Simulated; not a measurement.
`FC([SiH3])CBr` + NH₃ → `NC(F)[SiH3]` + `CBr`  (substitution at a C–C bond)

Computed with an electronic-structure code on PBE0-D4/def2-TZVP structures; ΔE is electronic, products minus reactants. CCSD(T)/CBS adds triple-zeta CCSD(T) − MP2 to the extrapolated MP2 energy (def2 sets, frozen cores). This one scheme is used for every species. DFT in def2-TZVPP. B3LYP here is the variant with VWN-RPA as its local correlation; programs differ in this. For Br outer-core shells are correlated without core-valence functions, which leaves a few kJ/mol of doubt a bond. Scalar relativity is left out up to krypton. Each species was taken in one conformer, which may not be the lowest.

```
        species  B3LYP-D4 energy (Eh)
`FC([SiH3])CBr`           -3043.45229
            NH₃             -56.58929
  `NC(F)[SiH3]`            -485.92274
          `CBr`           -2614.11860
```

Work out ΔE.

ΔE = (-485.92274) + (-2614.11860) − (-3043.45229) − (-56.58929) = 0.00024 Eh = +0.6 kJ/mol. CCSD(T)/CBS gives +9.3 kJ/mol.

Largest T1 diagnostic among the species: 0.012.

The D4 term adds +5.7 kJ/mol with B3LYP and +3.3 kJ/mol with PBE0; it sums over pairs of atoms, weighted by their polarisabilities, and B3LYP, whose exchange is more repulsive, gets the larger term. In def2-TZVPP, CCSD(T) changes the Hartree–Fock value by +11.9 kJ/mol (the triples alone add +1.2 kJ/mol) and MP2 changes it by +14.5 kJ/mol.

Wall times of runs on species here (4 to 11 atoms): PBE0-D4/def2-TZVPP single point (4 runs), 0.46 to 6.5 s each; PBE0-D4/def2-TZVP vibrational analysis (3 runs), 7.5 s to 2.5 min each. They ran on 2 threads of AMD EPYC 7R13 or Arm Neoverse V1 (where recorded). Some hosts were shared, so the times are rough. The program was a development build.
